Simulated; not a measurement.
Input (PBE/def2-TZVPD):

Input:
```yaml
crystal:
  periodic: [false, false, false]
  atoms:
    - {symbol: Sc, position_ang: [-0.30994329, 0.07106844, 0.42106332]}
    - {symbol: F, position_ang: [-1.47632638, -1.06257391, -0.25697906]}
    - {symbol: F, position_ang: [0.63434471, 1.20892081, -0.83371197]}
    - {symbol: F, position_ang: [1.56518269, -0.31217326, 0.10820995]}
basis:
  gaussian:
    orbitals: def2-TZVPD
hamiltonian:
  xc: {name: PBE}
total_charge: 1
magnetization: {spin_polarized: true, initial_magnetization: 1}
output: {forces: true}
```

Output:

```
WARN dft: RAYON_NUM_THREADS=1 ignored (pool sized by the plan → 1); use --threads N
Functional definition: PBE
integrals: 0.09 GiB planned
1062 factors; their error is unknown
mean field: 0.74 GiB planned
mean field evaluation 1: about -28818.3112 eV, gradient 7.7e1 eV
mean field evaluation 2: about -28186.5786 eV, gradient 4.0e2 eV
mean field evaluation 4: about -28834.8034 eV, gradient 1.2e1 eV
mean field evaluation 8: about -28835.3903 eV, gradient 1.7e-1 eV
mean field evaluation 16: about -28835.3831 eV, gradient 1.1e-3 eV
mean field evaluation 32: about -28833.3273 eV, gradient 1.2e-4 eV
mean field -28835.38306721 eV, -1059.6807823953 hartree, gradient 3.1e-5 eV, S^2 0.754674; 5 other end points of the search recorded, 0 dependent functions left out
the calculation of the forces begins
reference -28835.38312167 eV, -1059.6807843968 hartree; 24, 23 occupied and 144, 145 virtual orbitals, 1062 factors
Total energy: -28835.38312167 eV, -1059.6807843968 hartree
Atom 0 at    -0.309943     0.071068     0.421063 Å, force    -0.013859     0.114316     0.198303 eV/Å
Atom 1 at    -1.476326    -1.062574    -0.256979 Å, force    -0.111513    -0.129992    -0.099721 eV/Å
Atom 2 at     0.634345     1.208921    -0.833712 Å, force    -0.026751     0.153988    -0.139793 eV/Å
Atom 3 at     1.565183    -0.312173     0.108210 Å, force     0.152123    -0.138312     0.041211 eV/Å
Dipole moment:    -0.394020     0.372583     0.991061 e Å
```
